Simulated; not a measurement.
Results of a calculation; reference values are marked as such.
Fl0.875+, configuration [Rn] 5f14 6d(3/2: 4, 5/2: 5.125) 7s2 7p2 (fractional occupations, a model configuration).

Code: a radial shooting solver on a logarithmic mesh with Libxc functionals. Model: Dirac Kohn-Sham, LDA (Slater exchange, Perdew-Wang correlation), spin-unpolarised, spherical densities, finite nucleus; open shells fill j = l - 1/2 first; Fermi nuclear charge, rms radius 6.1 fm (estimated from 0.836 A^(1/3) + 0.57 fm).

Energy parts (Ry):
total: -99443.1453
kinetic: 144884.8362
electron-nucleus: -278078.0187
Hartree: 35159.9722
exchange-correlation: -1409.9350

Orbitals (lengths in bohr, moments of r in powers of bohr; r(max) is where P^2 peaks):
| orbital | occ. | eigenvalue (Ry) | <r^2> | <r> | <r^4> | r(max) |
|---|---|---|---|---|---|---|
| 1s1/2 | 2 | -14757.40 | 0.0001324 | 0.009494 | 5.579e-08 | 0.005027 |
| 2s1/2 | 2 | -3025.502 | 0.001871 | 0.03889 | 6.588e-06 | 0.03345 |
| 2p1/2 | 2 | -2956.415 | 0.001188 | 0.02993 | 3.364e-06 | 0.02145 |
| 2p3/2 | 4 | -2074.457 | 0.002335 | 0.04370 | 0.00001082 | 0.03386 |
| 3s1/2 | 2 | -814.4251 | 0.01243 | 0.1034 | 0.0002389 | 0.09667 |
| 3p1/2 | 2 | -778.7987 | 0.01078 | 0.09527 | 0.0001903 | 0.08755 |
| 3p3/2 | 4 | -564.9414 | 0.01675 | 0.1198 | 0.0004405 | 0.1115 |
| 3d3/2 | 4 | -507.1912 | 0.01223 | 0.1020 | 0.0002637 | 0.08411 |
| 3d5/2 | 6 | -471.4906 | 0.01373 | 0.1086 | 0.0003247 | 0.08991 |
| 4s1/2 | 2 | -235.0556 | 0.05592 | 0.2220 | 0.004480 | 0.2143 |
| 4p1/2 | 2 | -217.2197 | 0.05394 | 0.2170 | 0.004269 | 0.2081 |
| 4p3/2 | 4 | -155.9255 | 0.07790 | 0.2617 | 0.008760 | 0.2519 |
| 4d3/2 | 4 | -127.7454 | 0.07365 | 0.2528 | 0.008230 | 0.2378 |
| 4d5/2 | 6 | -118.0459 | 0.08037 | 0.2645 | 0.009745 | 0.2489 |
| 4f5/2 | 6 | -81.08473 | 0.06834 | 0.2434 | 0.007848 | 0.2027 |
| 4f7/2 | 8 | -78.21331 | 0.07127 | 0.2489 | 0.008487 | 0.2074 |
| 5s1/2 | 2 | -62.56389 | 0.2146 | 0.4376 | 0.06388 | 0.4257 |
| 5p1/2 | 2 | -54.44212 | 0.2212 | 0.4433 | 0.06887 | 0.4283 |
| 5p3/2 | 4 | -36.58830 | 0.3157 | 0.5303 | 0.1401 | 0.5101 |
| 5d3/2 | 4 | -24.65757 | 0.3533 | 0.5583 | 0.1820 | 0.5254 |
| 5d5/2 | 6 | -22.16435 | 0.3860 | 0.5838 | 0.2174 | 0.5481 |
| 6s1/2 | 2 | -12.40723 | 0.8728 | 0.8853 | 1.061 | 0.8378 |
| 6p1/2 | 2 | -9.38771 | 0.9839 | 0.9382 | 1.376 | 0.8748 |
| 5f5/2 | 6 | -8.00812 | 0.5149 | 0.6665 | 0.4340 | 0.5842 |
| 5f7/2 | 8 | -7.46486 | 0.5397 | 0.6824 | 0.4783 | 0.5963 |
| 6p3/2 | 4 | -5.48882 | 1.512 | 1.163 | 3.302 | 1.065 |
| 6d3/2 | 4 | -1.97918 | 2.462 | 1.467 | 9.803 | 1.250 |
| 6d5/2 | 5.125 | -1.64902 | 2.844 | 1.574 | 13.31 | 1.325 |
| 7s1/2 | 2 | -1.60449 | 5.083 | 2.129 | 38.50 | 1.875 |
| 7p1/2 | 2 | -0.93758 | 7.335 | 2.544 | 84.37 | 2.158 |
| 7p3/2 | 0 | -0.56051 | 13.04 | 3.392 | 267.7 | 2.868 |

The highest occupied level is 7p1/2 at -12.756 eV. The density falls to 0.001 e/bohr^3 at r = 4.20 bohr. Summed over all electrons, <r^2> = 74.84 bohr^2, which gives a Langevin (diamagnetic) susceptibility term of -59.3 x 10^-6 cm^3/mol.

Run time: the calculation behind this took 0.23 s (wall time) on one thread (processor not recorded).
